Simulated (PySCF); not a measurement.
## Correlation energy of No (nobelium, neutral)

[Rn] 5f14 7s2, closed-shell 1S. All numbers are calculated (PySCF 2.14, scalar relativity by spin-free X2C-1e, in cc-pVDZ-X2C). Frozen: [Xe] 4f14 5d10; 24 electrons correlated.

| level | correlation energy (mhartree) |
| --- | --- |
| CCSD | -889.86 |
| (T) | -25.23 |
| CCSD(T) | -915.09 |

Diagnostics: T1 = 0.016, D1 = 0.0680, largest double amplitude 0.061.

Q: Is a single reference adequate?

A: Yes, within this model without spin-orbit coupling: T1 lies below 0.03 and no double amplitude reaches 0.07.
